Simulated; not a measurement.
Neutral livermorium inside a hard spherical wall (all orbitals vanish at R), configuration held at [Rn] 5f14 6d10 7s2 7p4 and not refilled when levels cross. All-electron calculation, scalar-relativistic Kohn-Sham, LDA (Slater exchange, Perdew-Wang correlation), spin-unpolarised, spherical densities, point nucleus. Program: a radial shooting solver on a logarithmic mesh with Libxc functionals. Eigenvalues in eV, with the zero of energy where the potential of the charges vanishes at infinity; a dash marks a level that is unbound or too diffuse for the functional's potential to be trusted. A positive occupied level is held by the wall or, in an anion where self-interaction has pushed it up, behind a barrier. The pressure on the wall is -dE/dV.

R (bohr)  E (hartree)  kinetic (hartree)    e(6p)    e(6d)    e(7s)   e(7p)  e(7d, empty)  e(6f, empty)  pressure (GPa)
free      -51881.0120          73304.320  -94.461  -26.450  -22.259  -5.394             -             -               0
20        -51881.0120          73304.323  -94.461  -26.450  -22.259  -5.394         0.666         1.490        < 0.0001
12        -51881.0120          73304.323  -94.457  -26.446  -22.255  -5.391         1.203         3.330        0.000721
8         -51881.0069          73304.364  -94.204  -26.199  -22.025  -5.182         2.761         6.308           0.229
6         -51880.9532          73304.691  -92.915  -24.953  -20.897  -4.002         6.309        10.218            4.67
4         -51880.2250          73308.244  -86.335  -18.825  -15.285   4.155        23.300        21.926             165
3         -51877.1166          73322.498  -72.933   -6.449   -1.657  26.391        60.759        41.979            1810
2.5       -51870.8157          73349.412  -56.381   10.251   20.359  61.236        111.49        67.322            7860
2         -51849.9193          73430.897  -21.599   50.830   82.931  153.37        230.43        126.27           43900
1.5       -51762.9710          73736.982   78.555   179.95   302.80  440.86        565.74        298.32          365000

Cost: 10 timed runs behind this needed 0.21 to 0.39 s of wall time each (median 0.21 s), on one thread (processor not recorded).
